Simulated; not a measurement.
W IV, 71 electrons, occupied as [Kr] 4d10 4f14 5s2 5p5 5d3 5f1 (not the ground configuration).

Method: scalar-relativistic Kohn-Sham, r2SCAN, spin-unpolarised, spherical densities, finite nucleus; meta-GGA in the generalised Kohn-Sham scheme; Fermi nuclear charge, rms radius 5.3658 fm; computed with a radial shooting solver on a logarithmic mesh with Libxc functionals.

Energy parts (hartree):
total: -16137.4534
kinetic: 17776.2803
electron-nucleus: -39796.3784
Hartree: 6204.4796
exchange-correlation: -321.8349

Orbitals (lengths in bohr, moments of r in powers of bohr; <r^-3> diverges for s and p1/2):
[
 {"orbital": "1s", "occ.": "2", "eigenvalue (hartree)": "-2557.868", "<r^-3>": "-", "<r^2>": "0.0004632", "<r^4>": "5.826e-07", "<1/r>": "87.05"},
 {"orbital": "2s", "occ.": "2", "eigenvalue (hartree)": "-443.6492", "<r^-3>": "-", "<r^2>": "0.007119", "<r^4>": "0.00008758", "<1/r>": "20.37"},
 {"orbital": "2p", "occ.": "6", "eigenvalue (hartree)": "-388.1083", "<r^-3>": "19760", "<r^2>": "0.005893", "<r^4>": "0.00006883", "<1/r>": "18.45"},
 {"orbital": "3s", "occ.": "2", "eigenvalue (hartree)": "-103.6510", "<r^-3>": "-", "<r^2>": "0.04612", "<r^4>": "0.003208", "<1/r>": "7.555"},
 {"orbital": "3p", "occ.": "6", "eigenvalue (hartree)": "-87.12425", "<r^-3>": "4419", "<r^2>": "0.04692", "<r^4>": "0.003458", "<1/r>": "6.969"},
 {"orbital": "3d", "occ.": "10", "eigenvalue (hartree)": "-68.07595", "<r^-3>": "565.6", "<r^2>": "0.03899", "<r^4>": "0.002682", "<1/r>": "6.575"},
 {"orbital": "4s", "occ.": "2", "eigenvalue (hartree)": "-22.73990", "<r^-3>": "-", "<r^2>": "0.2281", "<r^4>": "0.07545", "<1/r>": "3.199"},
 {"orbital": "4p", "occ.": "6", "eigenvalue (hartree)": "-17.29565", "<r^-3>": "1020", "<r^2>": "0.2596", "<r^4>": "0.1004", "<1/r>": "2.909"},
 {"orbital": "4d", "occ.": "10", "eigenvalue (hartree)": "-10.35626", "<r^-3>": "112.2", "<r^2>": "0.3027", "<r^4>": "0.1478", "<1/r>": "2.588"},
 {"orbital": "4f", "occ.": "14", "eigenvalue (hartree)": "-2.67388", "<r^-3>": "19.19", "<r^2>": "0.4516", "<r^4>": "0.4664", "<1/r>": "2.093"},
 {"orbital": "5s", "occ.": "2", "eigenvalue (hartree)": "-4.36660", "<r^-3>": "-", "<r^2>": "1.254", "<r^4>": "2.284", "<1/r>": "1.262"},
 {"orbital": "5p", "occ.": "5", "eigenvalue (hartree)": "-2.99160", "<r^-3>": "155.0", "<r^2>": "1.662", "<r^4>": "4.125", "<1/r>": "1.078"},
 {"orbital": "5d", "occ.": "3", "eigenvalue (hartree)": "-1.37588", "<r^-3>": "10.33", "<r^2>": "3.115", "<r^4>": "15.87", "<1/r>": "0.7809"},
 {"orbital": "5f", "occ.": "1", "eigenvalue (hartree)": "-0.43493", "<r^-3>": "0.2487", "<r^2>": "18.23", "<r^4>": "517.8", "<1/r>": "0.3009"}
]

The highest occupied level is 5f at -11.835 eV. The electron density at the nucleus is 1.515e+06 e/bohr^3 (large components only). Summed over all electrons, <r^2> = 50.57 bohr^2, which gives a Langevin (diamagnetic) susceptibility term of -40.1 x 10^-6 cm^3/mol. The density falls to 0.001 e/bohr^3 at r = 4.42 bohr.

The run behind this took 0.2 s of wall time on one thread (processor not recorded).
